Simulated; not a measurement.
Harmonic frequencies (cm⁻¹) at PBE0-D4/def2-TZVP from the program: 92, 98, 127, 147, 298, 324, 385, 455, 531, 576, 649, 664, 692, 749, 856, 1098, 1131, 1222, 1330, 1442, 1444, 1926, 2672, 3037, 3073, 3112, 3126.

Each molecule was computed in one conformer, which needn't be the lowest.

Q: Which molecule is it?
A. `CSC(=O)CCl`
B. `[CH3][AlH][CH](F)S`
C. `C=N[SiH2]CF`
D. `C[S][Al]([CH3])[F]`

A: B.

Wall-clock times of runs on species here: PBE0-D4/def2-TZVP vibrational analysis (4 runs), 73 s to 3.3 min each. They ran on 4 threads of various AMD EPYC and Arm Neoverse processors. Shared hosts; development build.
